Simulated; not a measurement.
Dispersion coefficients C6 (hartree bohr^6) between ground-configuration atoms and ions, from the Casimir-Polder integral (3/pi) of alpha_A(iw) alpha_B(iw). Calculated with a radial shooting solver on a logarithmic mesh with Libxc functionals: scalar-relativistic Kohn-Sham, PBE, spin-polarised, spherical densities, finite nucleus; Fermi nuclear charge, rms radius of each element as measured or else 0.836 A^(1/3) + 0.57 fm. Response by self-consistent Sternheimer equations with the Hartree and adiabatic LDA kernel, the relativistic mass of each level held fixed and spin-orbit coupling left out.

| C6 | Ne | Mg2+ | Al3+ | Si4+ | P5+ | S6+ | Cl7+ | Ar8+ |
|---|---|---|---|---|---|---|---|---|
| Ne | 7.502 |  |  |  |  |  |  |  |
| Mg2+ | 1.951 | 0.6223 |  |  |  |  |  |  |
| Al3+ | 1.183 | 0.4011 | 0.2643 |  |  |  |  |  |
| Si4+ | 0.7635 | 0.2713 | 0.1821 | 0.1274 |  |  |  |  |
| P5+ | 0.5166 | 0.1905 | 0.1297 | 0.09202 | 0.06724 |  |  |  |
| S6+ | 0.3627 | 0.1377 | 0.09500 | 0.06815 | 0.05031 | 0.03799 |  |  |
| Cl7+ | 0.2624 | 0.1020 | 0.07114 | 0.05154 | 0.03839 | 0.02924 | 0.02267 |  |
| Ar8+ | 0.1947 | 0.07717 | 0.05430 | 0.03968 | 0.02979 | 0.02286 | 0.01784 | 0.01413 |

Static polarisabilities (bohr^3): Ne ([Ne]) 3.110, Mg2+ ([Ne]) 0.5144, Al3+ ([Ne]) 0.2831, Si4+ ([Ne]) 0.1711, P5+ ([Ne]) 0.1104, S6+ ([Ne]) 0.07477, Cl7+ ([Ne]) 0.05260, Ar8+ ([Ne]) 0.03816. The combination rule 2 Ca Cb / ((alpha_b/alpha_a) Ca + (alpha_a/alpha_b) Cb) gives 0.05027 for P5+-S6+, against 0.05031 from the integral.

Cost: 8 timed runs behind this took 0.59 to 7.9 s of wall time each (median 0.64 s), on one thread (processor not recorded).
